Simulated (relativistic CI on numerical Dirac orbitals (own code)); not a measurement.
# Sensitivity of the levels of Np⁵³⁺ to α

Calculated at this level of theory: Dirac-Coulomb-Breit CI, separate exchange-only KLI orbitals for each configuration, derivatives by finite differences, unscaled Slater integrals, QED left out (own radial code, finite nucleus).

Configurations in the expansion (outside the closed core [Ar] 3d10 4s2): 4p6 4d4, 4p6 4d3 4f, 4p5 4d5, 4p6 4d2 4f2, 4p6 4d2 5s2. Levels of other configurations are missing.

With x = (α/α₀)² − 1 an excitation energy changes as ω = ω₀ + qx; K = 2q/ω₀ is the relative enhancement. Terms are leading LS components, so labels can repeat.

Lowest level 4p6 4d4 3P_0.

```tsv
Level	ω₀ (cm⁻¹)	q (cm⁻¹)	K
4p6 4d4 5D_1	452337	511100	2.26
4p6 4d4 3F_4	512657	508100	1.98
4p6 4d4 5D_2	526223	517800	1.97
4p6 4d4 3F_3	540588	514900	1.91
4p6 4d4 5D_2	944107	1.014e+06	2.15
4p6 4d4 5D_0	944907	1.021e+06	2.16
4p6 4d4 3H_4	963149	1.021e+06	2.12
4p6 4d4 5D_3	969641	1.022e+06	2.11
4p6 4d4 3H_5	990655	1.017e+06	2.05
4p6 4d4 1I_6	1007910	1.015e+06	2.01
4p6 4d4 3D_1	1010502	1.025e+06	2.03
4p6 4d4 3F_3	1023653	1.016e+06	1.99
4p6 4d4 3G_4	1031492	1.02e+06	1.98
4p6 4d4 3F_2	1036377	1.022e+06	1.97
4p6 4d4 3F_2	1089738	1.023e+06	1.88
4p6 4d4 3F_4	1115554	1.024e+06	1.84
4p6 4d4 1D_2	1173171	1.032e+06	1.76
4p6 4d4 1S_0	1248050	1.044e+06	1.67
4p6 4d4 5D_4	1455298	1.529e+06	2.1
4p6 4d4 3F_3	1459104	1.528e+06	2.09
4p6 4d4 3D_1	1480995	1.528e+06	2.06
4p6 4d4 3G_5	1493851	1.53e+06	2.05
4p6 4d4 3H_6	1498921	1.528e+06	2.04
```

At this charge energies of transitions that change n are usually good to better than 1 %, and those within a shell (Δn = 0) to a few per cent.
